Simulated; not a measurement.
Reaction (redistribution): `[CH3][Hf]([F])([F])[F]` + `CN[BH][GeH3]` → `C[NH][Hf]([F])([F])[F]` + `C[BH][GeH3]`

Isolated molecules relaxed with PBE0-D4/def2-TZVP; ΔE leaves out vibrations. CCSD(T)/CBS adds triple-zeta CCSD(T) − MP2 to the extrapolated MP2 energy (def2 sets, frozen cores). Functionals use def2-TZVPP. Elements past krypton have def2 core potentials. For Ge, Hf outer-core shells are correlated without core-valence functions, which leaves a few kJ/mol of doubt a bond. Scalar relativity is left out up to krypton. Each species was taken in one conformer, which may not be the lowest.

```
                 species  r2SCAN energy (Eh)
`[CH3][Hf]([F])([F])[F]`          -387.76770
          `CN[BH][GeH3]`         -2199.50223
`C[NH][Hf]([F])([F])[F]`          -443.14420
           `C[BH][GeH3]`         -2144.10636
```

Question: Work out ΔE.

Answer: ΔE = (-443.14420) + (-2144.10636) − (-387.76770) − (-2199.50223) = 0.01937 Eh = +0.53 eV. CCSD(T)/CBS gives +0.55 eV.

Largest T1 diagnostic among the species: 0.016.

In def2-TZVPP, CCSD(T) changes the Hartree–Fock value by +0.14 eV (the triples alone add +0.03 eV) and MP2 changes it by +0.13 eV.

Wall times of runs on species here (8 to 12 atoms): PBE0-D4/def2-TZVPP single point (4 runs), 1.9 to 4.2 s each; CCSD(T)/def2-TZVPP single point (4 runs), 1.9 to 9 min each. They ran on 2 to 4 threads of Arm Neoverse V2 or Intel Xeon Platinum 8259CL (where recorded). Some hosts were shared with other jobs. The program was a development build.
